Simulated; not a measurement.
Species: Cl2+. Configuration: [Ne] 3s1.5 3p3 4p0.5 (fractional occupations, a model configuration).

Calculated with a radial shooting solver on a logarithmic mesh with Libxc functionals: scalar-relativistic Kohn-Sham, LDA (Slater exchange, Perdew-Wang correlation), spin-polarised, spherical densities, finite nucleus; open shells are filled with parallel spins first; Fermi nuclear charge, rms radius 3.3654 fm.

Energy parts (eV):
| part | energy |
|---|---|
| total | -12466.816 |
| kinetic | 12516.016 |
| electron-nucleus | -29320.767 |
| Hartree | 5042.738 |
| exchange-correlation | -704.803 |

Orbitals (lengths in bohr, moments of r in powers of bohr; r(90%) holds 90 % of the orbital's charge):
orbital,occ.,eigenvalue (eV),<r^2>,r(90%),<r>,<r^4>
1s up,1,-2775.757,0.01119,0.163,0.09121,0.0003233
1s down,1,-2774.860,0.01119,0.163,0.09120,0.0003231
2s up,1,-284.5970,0.2361,0.698,0.4456,0.1006
2s down,1,-283.6021,0.2350,0.695,0.4448,0.09914
2p up,3,-224.6966,0.2067,0.677,0.4071,0.09130
2p down,3,-223.5126,0.2054,0.674,0.4062,0.08956
3s up,1,-50.0608,2.292,2.10,1.414,8.302
3s down,0.5,-45.2015,2.373,2.15,1.435,9.084
3p up,3,-36.6168,2.788,2.35,1.548,12.93
3p down,0,-32.0522,2.983,2.45,1.595,15.23
3d up,0,-18.0693,4.643,3.16,1.959,41.91
4s up,0,-14.7517,14.43,5.16,3.581,302.1
3d down,0,-14.4969,5.908,3.60,2.193,70.31
4s down,0,-13.3407,15.87,5.42,3.754,367.4
4p up,0.5,-11.5383,18.98,5.92,4.103,523.3
4p down,0,-10.3571,21.36,6.30,4.349,666.8

The highest occupied level is 4p up at -11.538 eV. The configuration is held as typed, so some empty levels lie below it. The spin density at the nucleus is 7.930 e/bohr^3 (1s -0.372, 2s -0.089, 3s 8.391). Spin moment in Bohr magnetons: 4.

The calculation behind this took 0.11 s (wall time) on one thread (processor not recorded).
